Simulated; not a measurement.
Harmonic frequencies (cm⁻¹) at PBE0-D4/def2-TZVP from the program: 143, 270, 285, 325, 370, 426, 469, 528, 579, 632, 654, 770, 808, 879, 917, 966, 994, 1100, 1188, 1334, 1407, 2262, 2290, 2697, 3128, 3215, 3767.

Each molecule was computed in one conformer, which needn't be the lowest.

Task: Which molecule is it?
A. `CSC1O[SiH2]1`
B. `COC([SiH3])=S`
C. `SC1OC[SiH2]1`
D. `OC1(S)C[SiH2]1`

Result: D.

Wall-clock times of runs on species here: PBE0-D4/def2-TZVP vibrational analysis (4 runs), 94 s to 3.1 min each. They ran on 4 threads of Arm Neoverse V2 (where recorded). Some shared hosts; development build.
